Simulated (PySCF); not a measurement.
NICS in rings of unrelated molecules.

Probes without a nucleus sit at each ring's centroid and 1 Å off its mean plane on both sides; NICS is minus the shielding there, NICSzz its component along the normal. Level: GIAO PBE0/pcSseg-1 (PySCF, non-relativistic, gas phase) on the GFN2-xTB geometries, one conformer each. Atom numbers follow the mapped SMILES.

**Question.** Order these rings by mean NICS(1)zz, lowest (most negative) first (ppm).
A. ring Si2–C7–C8 in `[OH:1][Si@@:2]1([C:3]([F:4])([F:5])[F:6])[CH2:7][C@H:8]1[C:9]([F:10])([F:11])[F:12]`
B. ring C3–N4–N5–C6–N8 in `[CH:1]#[C:2][c:3]1[n:4][n:5][c:6]([CH3:7])[n:8]1[SiH3:9]`
C. ring C6–C7–C8 in `[CH3:1][CH2:2][CH2:3][C+:4]([CH3:5])[CH:6]1[CH2:7][CH2:8]1` (charge +1)
D. ring C3–C5–C7–C8–C9 in `[CH3:1][O:2][C:3]1([CH3:4])[C:5](=[O:6])[CH:7]=[CH:8][C:9]1=[O:10]`
E. ring C5–C11–C12 in `[CH3:1][S:2](=[O:3])(=[O:4])[C:5]1([O:6][C:7]([F:8])([F:9])[F:10])[CH2:11][CH2:12]1`
F. ring C5–C6–C7–O8–C9 in `[CH3:1][O:2][C:3](=[O:4])[c:5]1[cH:6][cH:7][o:8][cH:9]1`
G. ring P3–C4–C5–C6–C7 in `[CH3:1][NH:2][p:3]1[cH:4][cH:5][cH:6][cH:7]1`

**Answer.** B (-27.8), F (-25.7), C (-21.8), E (-20.6), A (-10.8), G (-6.6), D (-3.4).

```json
{"SMILES": "C#Cc1nnc(C)n1[SiH3]", "ring": "5-membered ring with 3 N; formal bonds all aromatic", "NICS(0)": "-10.8", "NICS(1)": "-11.2", "NICS(1)zz": "-27.8", "HOMA": "0.85", "rms pucker (Å)": "0.00", "ring atoms with four or more neighbours": "0"}
{"SMILES": "COC(=O)c1ccoc1", "ring": "5-membered ring with O; formal bonds all aromatic", "NICS(0)": "-11.9", "NICS(1)": "-10.3", "NICS(1)zz": "-25.7", "HOMA": "0.51", "rms pucker (Å)": "0.00", "ring atoms with four or more neighbours": "0"}
{"SMILES": "CCC[C+](C)C1CC1", "ring": "3-membered carbocycle; formal bonds all single", "NICS(0)": "-44.3", "NICS(1)": "-6.8", "NICS(1)zz": "-21.8", "HOMA": "–", "rms pucker (Å)": "0.00", "ring atoms with four or more neighbours": "3"}
{"SMILES": "CS(=O)(=O)C1(OC(F)(F)F)CC1", "ring": "3-membered carbocycle; formal bonds all single", "NICS(0)": "-39.9", "NICS(1)": "-8.3", "NICS(1)zz": "-20.6", "HOMA": "–", "rms pucker (Å)": "0.00", "ring atoms with four or more neighbours": "3"}
{"SMILES": "O[Si@@]1(C(F)(F)F)C[C@H]1C(F)(F)F", "ring": "3-membered ring with Si; formal bonds all single", "NICS(0)": "-17.9", "NICS(1)": "-5.4", "NICS(1)zz": "-10.8", "HOMA": "–", "rms pucker (Å)": "0.00", "ring atoms with four or more neighbours": "3"}
{"SMILES": "CNp1cccc1", "ring": "5-membered ring with P; bonds drawn aromatic by RDKit's count", "NICS(0)": "-2.2", "NICS(1)": "-4.4", "NICS(1)zz": "-6.6", "HOMA": "-0.07", "rms pucker (Å)": "0.06", "ring atoms with four or more neighbours": "0"}
{"SMILES": "COC1(C)C(=O)C=CC1=O", "ring": "5-membered carbocycle; formal bonds 1 double, 4 single", "NICS(0)": "6.0", "NICS(1)": "-2.6", "NICS(1)zz": "-3.4", "HOMA": "–", "rms pucker (Å)": "0.10", "ring atoms with four or more neighbours": "1"}
```

NICS(0) gives another order. The isotropic NICS(1) gives another order. HOMA uses Krygowski's 1993 parameters; it is left out where a ring has a four-coordinate atom, a triple bond, no multiple bond or a kind of bond without parameters. NICS(1) and NICS(1)zz are means over the two faces.

Time and hardware: 7 timed runs behind this (PBE0/pcSseg-1 NMR shielding; inputs of 15 to 23 atoms) needed 34 to 83 s of wall time each (median 49 s), on one thread of various AMD EPYC, Arm Neoverse and Intel Xeon processors (where recorded). Some hosts were shared, so the times are rough.
